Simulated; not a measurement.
Two members of one family (Series WF5X), computed with an electronic-structure code in the gas phase; def2 core potentials for W, no spin–orbit coupling. The two geometries come from different levels. Names give formal oxidation states. A dash marks a value that wasn't run or was left out as unsound. The structures are stationary points that may keep the symmetry of their start. Remarks come from the PBE and PBE0 runs and from stability tests at other levels; not every state was tested. HOMO above LUMO (over both spins in singlets and doublets, within one spin in higher multiplets; at PBE or PBE0), or a gap under 0.15 eV within one spin, warns that the state may not be the lowest or that an electron is smeared out.

First: W(OH)F5 (singlet, charge 0, B3LYP-D4/def2-SVP geometry).

```xyz
8

W    -0.2056    0.0046    0.2340
O     1.0072   -0.0201   -1.1427
H     1.6413   -0.0344   -1.8673
F    -1.4343    0.0295    1.6275
F     1.0726   -0.5570    1.4652
F    -1.5776    0.5673   -0.8909
F    -0.6891   -1.7675   -0.0665
F     0.1855    1.7776    0.6408
```

| level | HOMO (eV) | LUMO (eV) | gap (eV) | vertical triplet (eV) |
| --- | --- | --- | --- | --- |
| LDA (SPW92)/def2-TZVP | -9.79 | -4.89 | 4.90 | – |
| PBE-D4/def2-SVP | -9.38 | -4.57 | 4.81 | – |
| PBE-D4/def2-TZVP | -9.52 | -4.62 | 4.89 | 5.09 |
| r2SCAN-D4/def2-TZVP | -10.03 | -4.72 | 5.31 | 5.11 |
| PBE0-D4/def2-TZVPD | -11.47 | -4.10 | 7.37 | – |

Metal–donor distances: 1 × O 1.83 Å, 5 × F 1.86 Å. Remarks: gap within one spin near zero at PBE or PBE0 (triplet).

Second: W(OMe)F5 (singlet, charge 0, r2SCAN-D4/def2-SVP geometry).

| atom | x (Å) | y (Å) | z (Å) |
| --- | --- | --- | --- |
| W1 | 1.022 | 0.472 | 0.488 |
| O2 | -0.244 | -0.366 | -0.544 |
| C3 | -1.541 | -0.785 | -0.858 |
| H4 | -1.907 | -1.456 | -0.064 |
| H5 | -1.525 | -1.319 | -1.820 |
| H6 | -2.199 | 0.097 | -0.932 |
| F7 | 2.136 | 1.374 | 1.673 |
| F8 | 0.303 | -0.369 | 1.993 |
| F9 | 1.834 | 1.331 | -0.948 |
| F10 | -0.152 | 1.912 | 0.688 |
| F11 | 2.273 | -0.893 | 0.324 |

Task: Estimate the same table for the second.

Result: 
| level | HOMO (eV) | LUMO (eV) | gap (eV) | vertical triplet (eV) |
| --- | --- | --- | --- | --- |
| LDA (SPW92)/def2-TZVP | -8.86 | -4.66 | 4.20 | – |
| PBE-D4/def2-SVP | -8.58 | -4.37 | 4.21 | – |
| PBE-D4/def2-TZVP | -8.66 | -4.41 | 4.25 | 4.71 |
| r2SCAN-D4/def2-TZVP | -9.07 | -4.49 | 4.58 | 4.68 |
| PBE0-D4/def2-TZVPD | -10.33 | -3.87 | 6.47 | – |

Metal–donor distances: 1 × O 1.83 Å, 5 × F 1.86 to 1.87 Å.

Time and hardware: 22 timed runs behind this (inputs of 8 to 11 atoms) took 1.1 to 42 s of wall time each (median 4.5 s), on 2 to 4 threads of AMD EPYC 7R13 or Arm Neoverse V2, plus one NVIDIA H100 GPU for 9 of the runs. Of these: PBE-D4/def2-SVP single point (2 runs, 8 to 11 atoms), 1.1 to 2.3 s each on 2 to 4 threads; PBE-D4/def2-TZVP single point (6 runs, 8 to 11 atoms), 2.2 to 16 s each on 2 to 4 threads, plus one NVIDIA H100 GPU for 3 of the runs; PBE0-D4/def2-TZVPD single point (4 runs, 8 to 11 atoms), 3.7 to 30 s each on 2 to 4 threads, plus one NVIDIA H100 GPU for 2 of the runs; r2SCAN-D4/def2-SVP relaxation (11 atoms), 42 s on 2 threads. This isn't a like-for-like benchmark. The hosts and some GPUs were shared, and the program was a development build.
